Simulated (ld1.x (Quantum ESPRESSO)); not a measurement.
# Building the PAW potential for Zn (LDA (PZ), non-relativistic).

| Item | Value |
| --- | --- |
| Element | Zn |
| Generator | ld1.x (Quantum ESPRESSO) 7.5 |
| Type | PAW |
| Functional | LDA (PZ) |
| Relativity | non-relativistic |
| Frozen core | [Ar] |
| Valence charge | 12 |
| Reference configuration | 3d10 4s2 4p0 |
| Partial waves | 4s (bound): rcut 2.15, rcutus 2.40 bohr; 4s channel at 0.25 Ry: rcut 2.15, rcutus 2.40 bohr; 4p (bound, empty): rcut 1.85, rcutus 2.35 bohr; 4p channel at 0.7 Ry: rcut 1.85, rcutus 2.35 bohr; 3d (bound): rcut 0.70, rcutus 0.85 bohr; 3d channel at -0.35 Ry: rcut 0.70, rcutus 0.85 bohr |
| Local potential | all-electron potential smoothed inside 1.20 bohr (lloc = -2) |
| Core correction | Bessel-smoothed model core inside 0.65 bohr |
| Augmentation charge | BESSEL, radius 0.55 bohr |

All-electron outer shells of the reference configuration (LDA (PZ), non-relativistic, ld1.x):

| shell | level (eV) | outermost node (bohr) | outermost maximum (bohr) |
| --- | --- | --- | --- |
| 3p | -82.23 | 0.25 | 0.60 |
| 3d | -10.85 | – | 0.56 |
| 4s | -6.07 | 0.86 | 2.11 |
| 4p | -1.28 | 0.93 | 3.04 |

**Question.** Estimate the cutoffs (Ry, on a coarse ladder) from which the occupation-weighted sum of valence levels, in a spherical-Bessel basis at the reference potential, stays within 10 and 1 mRy of its value at 400 Ry.

**Answer.** 200 Ry and over 300 Ry.

**Question.** What does a ghost test show?

**Answer.** No extra level below or beside the all-electron valence levels (s, p, d, f tested).

**Question.** Is the overlap operator S = 1 + Σ q|β⟩⟨β| positive definite (Bessel basis up to 400 Ry)?

**Answer.** Yes: its lowest eigenvalue is 0.31 (s channel).

**Question.** Which valence shell sets the plane-wave cutoff?

**Answer.** 3d: its level needs 200 Ry to come within 1 mRy, against 6 Ry for 4s.

Its largest configuration-test error is +166 meV (3d10 4s0 4p0). Test run stopped at test 6 of 9 (negative rho).

Cost: the calculation behind this needed 1.4 s on one thread (processor not recorded).
